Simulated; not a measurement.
A set of 12 reactions (hydrogenolysis), with CCSD(T)/CBS values in kJ/mol:

```csv
reaction,ΔE
`C[CH2][Cd][CH3]` + H₂ → `[CH3][Cd][CH3]` + CH₄,-87.0
`CO[SiH](N)Cl` + H₂ → `CO[SiH2]Cl` + NH₃,48.6
`[BH2][GeH2][SiH2][SiH3]` + H₂ → `[SiH3][SiH2][GeH3]` + BH₃,-15.7
`C#CCCS` + H₂ → `C#CCC` + H₂S,-67.7
`CC(Br)BS` + H₂ → `CCBr` + `BS`,-13.4
`CS[SiH2]BO` + H₂ → `OB[SiH3]` + CH₃SH,36.1
`CCCCCCCCCC#N` + H₂ → `CCCCCCCC` + `CC#N`,-75.1
`CC1NB1N` + H₂ → `CC1BN1` + NH₃,65.4
`[AlH2][O][SiH2]Br` + H₂ → `[AlH2][O][SiH3]` + HBr,90.6
`C[N](C)[Ga]([NH2])[OH]` + H₂ → `[NH2][GaH][OH]` + `CNC`,11.4
`C[SiH](N)[GaH2]` + H₂ → `C[SiH2][GaH2]` + NH₃,21.4
`CCCC(=O)N(C)C` + H₂ → `CN(C)C=O` + `CCC`,-45.1
```

Calculated with an electronic-structure code (gas phase, PBE0-D4/def2-TZVP geometries, no zero-point term in ΔE). CBS: MP2 limit from def2 TZ/QZ plus the TZ coupled-cluster correction, frozen cores. This one scheme is used for every species. DFT in def2-TZVPP. B3LYP here is the variant with VWN-RPA as its local correlation; programs differ in this. def2 core potentials past Kr. For Br, Cd, Ga, Ge outer-core shells are correlated without core-valence functions, which leaves a few kJ/mol of doubt a bond. Scalar relativity is left out up to krypton. One conformer a species, not always the lowest.

(1) Give the mean, mean absolute and largest difference (level minus CCSD(T)/CBS, kJ/mol) for: PBE-D4, r2SCAN-D4, PBE0-D4, B3LYP-D4, ωB97X-V, PBE, r2SCAN, PBE0, B3LYP, MP2/def2-TZVPP, CCSD/def2-TZVPP, CCSD(T)/def2-TZVPP, MP2/def2-QZVPP, HF/CBS(def2). (An estimate is asked.)

The largest T1 diagnostic in the set is 0.015, for `BS` (customary mark 0.02).

CCSD(T)/CBS is a level of theory with its own doubt, and the functionals carry their triple-zeta basis error, so these figures describe this set and don't rank the functionals.

Answers

(1) The calculation gave: 
```
             level   mean  mean absolute  largest
            PBE-D4    1.1            4.5      9.3
         r2SCAN-D4    0.9            3.3      9.4
           PBE0-D4   -2.0            3.2    -10.5
          B3LYP-D4   -2.5            3.7     -6.9
           ωB97X-V   -3.8            4.2    -10.1
               PBE   -6.7            8.0    -18.1
            r2SCAN   -1.4            3.8    -10.5
              PBE0   -8.9            9.3    -19.8
             B3LYP  -14.9           15.0    -28.8
    MP2/def2-TZVPP    4.1            4.3      8.1
   CCSD/def2-TZVPP   -7.5            7.5    -12.6
CCSD(T)/def2-TZVPP   -2.5            2.7     -8.2
    MP2/def2-QZVPP    5.4            5.4      8.1
      HF/CBS(def2)  -26.3           26.3    -41.5
```

Wall-clock times of runs on species here (2 to 30 atoms): PBE-D4/def2-TZVPP single point (35 runs), 0.1 to 17 s each on 2 to 6 threads, plus one NVIDIA H100 GPU for 4 of the runs; r2SCAN-D4/def2-TZVPP single point (35 runs), 0.2 to 21 s each on 2 to 6 threads, plus one NVIDIA H100 GPU for 4 of the runs; PBE0-D4/def2-TZVP relaxation (35 runs), 0.15 s to 2.5 min each on 2 to 6 threads, plus one NVIDIA H100 GPU for 4 of the runs; PBE0-D4/def2-TZVP vibrational analysis (26 runs), 0.15 s to 3 min each on 2 to 4 threads. They ran on various AMD EPYC, Arm Neoverse and Intel Xeon processors (where recorded). Some hosts and some GPUs were shared with other jobs. The program was a development build.
